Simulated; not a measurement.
Isoelectronic series with 20 electrons, all held in the configuration [Ar] 4s2, which need not be the ground one along the series. Method: scalar-relativistic Kohn-Sham, r2SCAN, spin-polarised, spherical densities, finite nucleus; meta-GGA in the generalised Kohn-Sham scheme; Fermi nuclear charge, rms radius of each element as measured or else 0.836 A^(1/3) + 0.57 fm; computed with a radial shooting solver on a logarithmic mesh with Libxc functionals. Total energies (hartree) and orbital eigenvalues (hartree):

ion	E (hartree)	4s	3p	3s	2p
Ca	-680.51084	-0.14082	-1.06400	-1.79831	-12.46306
V3+	-946.34516	-1.21245	-3.44092	-4.48144	-20.72909
Fe6+	-1258.90913	-2.93630	-6.92486	-8.28872	-31.38260
Cu9+	-1618.49006	-5.26487	-11.45713	-13.16417	-44.36604
Ge12+	-2025.52205	-8.18760	-17.02445	-19.09968	-59.67038
Br15+	-2480.53539	-11.70300	-23.62427	-26.09938	-77.29981
Sr18+	-2984.14337	-15.81350	-31.25864	-34.17320	-97.26493
Nb21+	-3537.04084	-20.52389	-39.93216	-43.33490	-119.5804
Ru24+	-4140.00677	-25.84062	-49.65117	-53.60135	-144.2638
Ag27+	-4793.91529	-31.77163	-60.42339	-64.99237	-171.3356
Sn30+	-5499.72705	-38.32615	-72.25770	-77.53055	-200.8183
I33+	-6258.51164	-45.51480	-85.16407	-91.24156	-232.7370
Ba36+	-7071.4491	-53.34955	-99.15353	-106.1542	-267.1186
Pr39+	-7939.8459	-61.84389	-114.2381	-122.3010	-303.9927
Sm42+	-8865.1034	-71.01274	-130.4308	-139.7174	-343.3907
Tb45+	-9848.8855	-80.87325	-147.7457	-158.4449	-385.3461
Er48+	-10892.8181	-91.44357	-166.1979	-178.5269	-429.8953
Lu51+	-11998.9180	-102.7450	-185.8036	-200.0148	-477.0763
W54+	-13169.3948	-114.8011	-206.5799	-222.9660	-526.9295
Ir57+	-14406.5391	-127.6374	-228.5453	-247.4424	-579.4982
Hg60+	-15712.9942	-141.2832	-251.7194	-273.5152	-634.8279
Bi63+	-17091.7429	-155.7710	-276.1228	-301.2647	-692.9664
Rn66+	-18545.8029	-171.1359	-301.7777	-330.7767	-753.9652
Ac69+	-20079.6280	-187.4238	-328.7070	-362.1664	-817.8756

Timing: 24 timed runs behind this took 0.13 to 0.2 s of wall time each (median 0.15 s), on one thread (processor not recorded).
